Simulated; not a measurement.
Values are calculated unless marked as measured or tabulated.
Fractional charge and spin in the 6p shell of americium: the spin-up occupation runs from 2 to 3 and the spin-down occupation from 2 to 3; the fullest corner is Am+, [Hg] 5f(up 3.5, down 3.5) 7s(up 0.5, down 0.5) 6p(up 3, down 3). Code: a radial shooting solver on a logarithmic mesh with Libxc functionals. Model: scalar-relativistic Kohn-Sham, BLYP, spin-polarised, spherical densities, finite nucleus; Fermi nuclear charge, rms radius of each element as measured or else 0.836 A^(1/3) + 0.57 fm. Energy (eV) minus the two flat planes that join the four corners (they meet along the diagonal where the two added fractions sum to one electron); zero is where a piecewise linear energy would lie.

down \ up,2,2.5,3
2,0.000,-1.409,0.000
2.5,-1.409,0.167,-1.298
3,0.000,-1.298,0.000

Corners above the fullest one (they belong to Am2+ and the next ion): (up 3, down 2) 34.077 eV, (up 2, down 3) 34.077 eV, (up 2, down 2) 79.668 eV. With half an added electron in each spin the energy lies 0.167 eV from the planes, and with half an added electron in spin up alone -1.409 eV. The planes are only a guide here: the flat-plane condition holds for ground states with one frontier orbital, while this shell lies below other occupied shells, so the corners above the fullest one are inner-hole states and not the ground states of those ions.

Time and hardware: 6 timed runs behind this needed 0.46 to 0.48 s of wall time each (median 0.46 s), on one thread (processor not recorded).
